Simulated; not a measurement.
Reactions of C3H9InO2 (`C[O][In]([CH3])[O]C`).

Calculated with an electronic-structure code (gas phase, PBE0-D4/def2-TZVP geometries, no zero-point term in ΔE). CCSD(T)/CBS adds triple-zeta CCSD(T) − MP2 to the extrapolated MP2 energy (def2 sets, frozen cores). This one scheme is used for every species. DFT in def2-TZVPP. B3LYP here is the variant with VWN-RPA as its local correlation; programs differ in this. def2 core potentials past Kr. For Br, Ge, In, Ta outer-core shells are correlated without core-valence functions, which leaves a few kJ/mol of doubt a bond. Scalar relativity is left out up to krypton. One conformer a species, not always the lowest.

| reaction | CCSD(T)/CBS(def2) (kJ/mol) |
| --- | --- |
| `C[O][In]([CH3])[O]C` + H–F → `C[O][In]([CH3])[F]` + CH₃OH | -42 |
| `C[O][In]([CH3])[O]C` + `CC(F)S` → `CSC(C)F` + `C[O][InH][O]C` | 36 |
| `C[O][In]([CH3])[O]C` + `[OH][Ta]([OH])([OH])([F])[F]` → `C[O][InH][O]C` + `C[O][Ta]([OH])([OH])([F])[F]` | ? |
| `C[O][In]([CH3])[O]C` + `CBF` → `C[O][In]([CH3])[F]` + `CBOC` | -47 |
| `C[O][In]([CH3])[O]C` + `[OH][AlH][CH2]F` → `C[O][In]([CH3])[F]` + `CO[CH2][AlH][OH]` | ? |
| `C[O][In]([CH3])[O]C` + `N[SiH](N)Cl` → `C[O][In]([CH3])[NH2]` + `CO[SiH](N)Cl` | ? |
| `C[O][In]([CH3])[O]C` + `[F][GeH]([F])[Cl]` → `C[O][In]([CH3])[Cl]` + `C[O][GeH]([F])[F]` | -81 |
| `C[O][In]([CH3])[O]C` + `[NH2][AlH][SiH2]S` → `C[O][In]([CH3])[NH2]` + `C[O][AlH][SiH2]S` | -26 |
| `C[O][In]([CH3])[O]C` + `FBBr` → `C[O][InH][CH3]` + `COB(F)Br` | -106 |
| `C[O][In]([CH3])[O]C` + `COB(O)S` → `C[O][In]([CH3])[SH]` + `COB(O)OC` | -130 |

Problem. Fill in the missing values. (An estimate is asked.)

Solution. Computed: `C[O][In]([CH3])[O]C` + `[OH][Ta]([OH])([OH])([F])[F]` → `C[O][InH][O]C` + `C[O][Ta]([OH])([OH])([F])[F]`: +68.9 kJ/mol; `C[O][In]([CH3])[O]C` + `[OH][AlH][CH2]F` → `C[O][In]([CH3])[F]` + `CO[CH2][AlH][OH]`: -59.7 kJ/mol; `C[O][In]([CH3])[O]C` + `N[SiH](N)Cl` → `C[O][In]([CH3])[NH2]` + `CO[SiH](N)Cl`: -25.7 kJ/mol.

Largest T1 diagnostic: 0.018, for `[OH][Ta]([OH])([OH])([F])[F]`.

Wall times of runs on species here (2 to 15 atoms): PBE0-D4/def2-TZVPP single point (27 runs), 0.15 to 7 s each on 2 to 4 threads, plus one NVIDIA H100 GPU for 4 of the runs; PBE0-D4/def2-TZVP vibrational analysis (22 runs), 1.2 s to 5.5 min each on 2 to 4 threads, plus one NVIDIA H100 GPU for 3 of the runs. They ran on various AMD EPYC, Arm Neoverse and Intel Xeon processors (where recorded). Some hosts and some GPUs were shared, so the times are rough. The program was a development build.
